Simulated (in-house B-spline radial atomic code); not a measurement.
Ionisation energies with and without relativity, with size and susceptibility from the Dirac run. Dirac energy differences include first-order Breit, QED and recoil terms. NIST's values go from ground level to ground level; the uncertainty of those that are theory runs from under 0.1 % in few-electron ions to several per cent in heavy many-electron ones. Computed with a B-spline radial code for spherical atoms: non-relativistic Hartree-Fock and Dirac-Hartree-Fock, averages of the configuration (point nuclei without relativity, finite nuclei with it).

For ions that NIST doesn't list, the configuration is carried over from the isoelectronic series.

| ion | configuration | configuration after | ionisation non-relativistic (eV) | ionisation Dirac Breit and QED (eV) | tabulated value (eV) | tabulated kind | radius at density 0.001 (bohr) | diamagnetic susceptibility (10⁻⁶ cm³/mol) |
| --- | --- | --- | --- | --- | --- | --- | --- | --- |
| Li2+ | 1s1 | bare | 122.45 | 122.45 | 122.4544 | tabulated theory | 1.51 | -0.26392 |
| Be2+ | 1s2 | 1s1 | ? | ? | ? | tabulated theory | ? | ? |
| Sc2+ | [Ar] 3d1 | [Ne] 3s2 3p6 | 23.88 | 23.74 | 24.75684 | measured | 3.081 | -12.843 |
| Mn2+ | [Ar] 3d5 | [Ar] 3d4 | 30.47 | 30.26 | 33.668 | measured | 3.015 | -12.82 |
| Co2+ | [Ar] 3d7 | [Ar] 3d6 | 33.38 | 33.13 | 33.5 | semi-empirical | 2.922 | -12.388 |
| Ge2+ | [Ar] 3d10 4s2 | [Ar] 3d10 4s1 | 31.73 | 32.19 | 34.0576 | measured | 3.468 | -15.697 |
| Se2+ | [Ar] 3d10 4s2 4p2 | [Ar] 3d10 4s2 4p1 | 30.16 | 30.20 | 31.697 | measured | 3.604 | -19.161 |
| Sn2+ | [Kr] 4d10 5s2 | [Kr] 4d10 5s1 | ? | ? | ? | measured | ? | ? |
| Er2+ | [Xe] 4f12 | [Xe] 4f11 | 25.69 | 20.97 | 22.7 | semi-empirical | 3.298 | -28.928 |
| Tl2+ | [Xe] 4f14 5d10 6s1 | [Xe] 4f14 5d10 | 24.51 | 28.11 | 29.852 | measured | 3.627 | -34.868 |
| Bi2+ | [Xe] 4f14 5d10 6s2 6p1 | [Xe] 4f14 5d10 6s2 | ? | ? | ? | measured | ? | ? |
| Np2+ | [Rn] 5f5 | [Rn] 5f4 | 23.37 | 17.28 | 19.7 | semi-empirical | 3.782 | -45.487 |
| Md2+ | [Rn] 5f13 | [Rn] 5f12 | 33.41 | 24.12 | 24.3 | semi-empirical | 3.444 | -40.687 |
| Cn2+ | [Rn] 5f14 6d9 7s1 | [Rn] 5f14 6d7 7s2 | - | - | - | - | 3.771 | -48.589 |

(1) Fill in the row of Be2+.

(2) Fill in the row of Sn2+.

(3) Fill in the row of Bi2+.

## Answers

(1) ionisation non-relativistic (eV): 152.69; ionisation Dirac Breit and QED (eV): 152.69; tabulated value (eV): 153.8962; radius at density 0.001 (bohr): 1.451; diamagnetic susceptibility (10⁻⁶ cm³/mol): -0.36706.

(2) ionisation non-relativistic (eV): 27.44; ionisation Dirac Breit and QED (eV): 28.52; tabulated value (eV): 30.506; radius at density 0.001 (bohr): 3.751; diamagnetic susceptibility (10⁻⁶ cm³/mol): -27.59.

(3) ionisation non-relativistic (eV): 22.59; ionisation Dirac Breit and QED (eV): 23.09; tabulated value (eV): 25.57075; radius at density 0.001 (bohr): 3.966; diamagnetic susceptibility (10⁻⁶ cm³/mol): -39.587.

Timing: 53 timed runs behind this took 0.01 to 2.3 s of wall time each (median 0.2 s), on one thread (processor not recorded).
